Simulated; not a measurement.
Program: an electronic-structure code.

Input:

```yaml
crystal:
  periodic: [false, false, false]
  atoms:
    - { symbol: Al, position_ang: [-0.646254, -0.367758, -0.331155] }
    - { symbol: Si, position_ang: [1.619865, 0.566015, -0.213716] }
    - { symbol: O, position_ang: [-0.749918, -2.081637, -0.1913] }
    - { symbol: O, position_ang: [-1.814853, 0.66113, -1.0693] }
    - { symbol: H, position_ang: [0.206811, 0.615184, 1.635499] }
    - { symbol: F, position_ang: [-0.699766, 0.23436, 1.645101] }
    - { symbol: H, position_ang: [1.961003, 1.812988, -0.984942] }
    - { symbol: H, position_ang: [1.61857, 1.082235, 1.257682] }
    - { symbol: H, position_ang: [2.807058, -0.360261, -0.217982] }
    - { symbol: H, position_ang: [-1.552462, -2.603893, -0.336901] }
    - { symbol: H, position_ang: [-2.750156, 0.441638, -1.192986] }
basis:
  gaussian: { orbitals: def2-SVP }
hamiltonian:
  xc: pbe
  dispersion: d4
neb:
  order_check: false
  images: 5
  f_tol: 0.05
  max_iterations: 8
  final_atoms:
    - { symbol: Al, position_ang: [-0.646254, -0.367758, -0.331155] }
    - { symbol: Si, position_ang: [1.619865, 0.566015, -0.213716] }
    - { symbol: O, position_ang: [-0.749918, -2.081637, -0.1913] }
    - { symbol: O, position_ang: [-1.814853, 0.66113, -1.0693] }
    - { symbol: H, position_ang: [0.206811, 0.615184, 1.635499] }
    - { symbol: F, position_ang: [-0.699766, 0.23436, 1.645101] }
    - { symbol: H, position_ang: [1.961003, 1.812988, -0.984942] }
    - { symbol: H, position_ang: [1.61857, 1.082235, 1.257682] }
    - { symbol: H, position_ang: [2.807058, -0.360261, -0.217982] }
    - { symbol: H, position_ang: [-1.552462, -2.603893, -0.336901] }
    - { symbol: H, position_ang: [-2.750156, 0.441638, -1.192986] }
  initial_path: idpp
```

Launched with:

```bash
$ dft run input.yaml --threads 2 --pin off --max-ram 3072MiB --backend cpu --events-out ev --progress --plain --runs-dir out
```

Q: What happens when this is run?

A: The program refused the input.

```
Error: invalid value for `neb.final_atoms`: is identical to crystal.atoms — the two endpoints must differ for a path to exist
```

Timing: the PBE-D4/def2-SVP path search behind this (11 atoms in its input) lasted 0.02 s of wall time on 2 threads of AMD EPYC 9R45 (Zen 5). The host was shared, and the program was a development build.
